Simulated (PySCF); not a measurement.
## Ionisation energy of Mt⁸⁹⁺ by level of theory

Mt⁸⁹⁺ [Ar] 3d2 (3F) → Mt⁹⁰⁺ [Ar] 3d1 (2D), as a difference of total energies. Calculation: PySCF 2.14, in an even-tempered Gaussian basis (16 s from 36 bohr⁻², ratio 2.5; 13 p from 47 bohr⁻², ratio 2.5; 7 d from 47 bohr⁻², ratio 2.5; 4 f from 160 bohr⁻², ratio 2.7; 3 g from 250 bohr⁻², ratio 2.7); scalar relativity by spin-free X2C-1e. Correlated levels: outer shells: [Ne] frozen; virtual orbitals above 40 to 60 times the deepest correlated orbital energy dropped. The calculations carry no spin-orbit coupling.

| method | ionisation energy (eV) |
| --- | --- |
| UHF | 13417.8 |
| LDA | 13412.3 |
| PBE | 13415.5 |
| PBE0 | 13416.5 |
| r2SCAN | 13419.6 |
| B3LYP | 13417.1 |
| r2SCANh | 13419.6 |
| MP2 (outer shells) | 13417.7 |
| SCS-MP2 (outer shells) | 13417.6 |

Spin-orbit coupling is strong in these open shells (close to jj coupling). The scalar numbers leave it out and a first-order estimate fails, so it can dominate the gap to the real levels.

Breit and QED terms and the two-electron picture change are absent.

For comparison: 13700 ± 300 eV (theoretical estimate listed by NIST; NIST Atomic Spectra Database, ionization energies).
